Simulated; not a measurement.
Species: Ac+. Configuration: [Hg] 6p5.75 7s2 6d0.25 (fractional occupations, a model configuration). Method: Dirac Kohn-Sham, PBEsol, spin-unpolarised, spherical densities, point nucleus; open shells fill j = l - 1/2 first; computed with a radial shooting solver on a logarithmic mesh with Libxc functionals.

Normalised radial functions P(r) = r R(r) (large component), r in bohr:

r	5d5/2	7p1/2
0.000662	0.0000	0.0021
0.0007768	0.0000	0.0024
0.000919	0.0000	0.0028
0.001078	0.0000	0.0033
0.001266	0.0000	0.0038
0.001485	0.0000	0.0044
0.001743	0.0001	0.0052
0.002062	0.0001	0.0062
0.002419	0.0001	0.0073
0.002839	0.0002	0.0086
0.003332	0.0004	0.0102
0.00391	0.0006	0.0121
0.004588	0.0009	0.0143
0.005428	0.0015	0.0172
0.006369	0.0023	0.0204
0.007474	0.0035	0.0242
0.008771	0.0054	0.0285
0.01029	0.0082	0.0334
0.01218	0.0128	0.0389
0.01429	0.0192	0.0444
0.01677	0.0285	0.0497
0.01968	0.0419	0.0543
0.02309	0.0607	0.0573
0.02732	0.0880	0.0576
0.03206	0.1227	0.0540
0.03762	0.1671	0.0453
0.04415	0.2211	0.0307
0.0518	0.2829	0.0100
0.06128	0.3503	-0.0168
0.07191	0.4071	-0.0438
0.08439	0.4423	-0.0670
0.09904	0.4382	-0.0796
0.1162	0.3769	-0.0753
0.1364	0.2468	-0.0501
0.1613	0.0388	-0.0035
0.1893	-0.2023	0.0499
0.2222	-0.4370	0.0951
0.2607	-0.6018	0.1132
0.306	-0.6347	0.0912
0.3619	-0.4876	0.0256
0.4247	-0.1827	-0.0591
0.4984	0.2254	-0.1342
0.5849	0.6456	-0.1677
0.6864	0.9801	-0.1389
0.812	1.1607	-0.0438
0.9529	1.1487	0.0813
1.118	0.9905	0.1983
1.312	0.7530	0.2660
1.54	0.5057	0.2573
1.822	0.2897	0.1600
2.138	0.1477	0.0018
2.509	0.0644	-0.1851
2.944	0.0236	-0.3605
3.455	0.0071	-0.4892
4.054	0.0017	-0.5462
4.796	0.0003	-0.5190
5.628	0.0000	-0.4263
6.604	0.0000	-0.3058
7.75	0.0000	-0.1904
9.095	0.0000	-0.1007
10.76	0.0000	-0.0423
12.63	0.0000	-0.0151
14.82	0.0000	-0.0043

5d5/2: eigenvalue -84.928 eV, 2 radial nodes at r = 0.166, 0.458 bohr, <r> = 0.974 bohr, 90 % of the charge inside 1.42 bohr. 7p1/2 (empty): eigenvalue -6.294 eV, 5 radial nodes at r = 0.0553, 0.163, 0.381, 0.861, 2.14 bohr, <r> = 4.67 bohr, 90 % of the charge inside 6.69 bohr.

The calculation behind this needed 0.34 s of wall time on one thread (processor not recorded).
